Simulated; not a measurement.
Dispersion coefficients C6 (hartree bohr^6) between ground-configuration atoms and ions, from the Casimir-Polder integral (3/pi) of alpha_A(iw) alpha_B(iw). Method: scalar-relativistic Kohn-Sham, LDA (Slater exchange, VWN5 correlation), spin-unpolarised, spherical densities, finite nucleus; Fermi nuclear charge, rms radius of each element as measured or else 0.836 A^(1/3) + 0.57 fm; computed with a radial shooting solver on a logarithmic mesh with Libxc functionals. Response by self-consistent Sternheimer equations with the Hartree and adiabatic LDA kernel, the relativistic mass of each level held fixed and spin-orbit coupling left out. For heavy and open-shell atoms this level of theory can miss by tens of per cent.

\begin{tabular}{lrrrrrrrr}
C6 & Hg & Tl+ & Pb2+ & Bi3+ & At5+ & Rn6+ & Fr7+ & Ra8+ \\ \hline
Hg & 327.9 &  &  &  &  &  &  &  \\
Tl+ & 223.4 & 155.7 &  &  &  &  &  &  \\
Pb2+ & 166.4 & 117.7 & 89.94 &  &  &  &  &  \\
Bi3+ & 130.2 & 93.12 & 71.73 & 57.56 &  &  &  &  \\
At5+ & 86.86 & 63.19 & 49.26 & 39.92 & 28.10 &  &  &  \\
Rn6+ & 73.03 & 53.47 & 41.89 & 34.08 & 24.13 & 20.78 &  &  \\
Fr7+ & 62.23 & 45.83 & 36.06 & 29.43 & 20.96 & 18.09 & 15.77 &  \\
Ra8+ & 53.62 & 39.69 & 31.35 & 25.67 & 18.37 & 15.88 & 13.88 & 12.23 \\
\end{tabular}

Static polarisabilities (bohr^3): Hg ([Hg]) 33.76, Tl+ ([Hg]) 19.33, Pb2+ ([Hg]) 12.95, Bi3+ ([Hg]) 9.387, At5+ ([Hg]) 5.630, Rn6+ ([Hg]) 4.545, Fr7+ ([Hg]) 3.741, Ra8+ ([Hg]) 3.126. The combination rule 2 Ca Cb / ((alpha_b/alpha_a) Ca + (alpha_a/alpha_b) Cb) gives 68.65 for Hg-Rn6+, against 73.03 from the integral.

Timing: 8 timed runs behind this needed 1.6 to 7.4 s of wall time each (median 1.7 s), on one thread (processor not recorded).
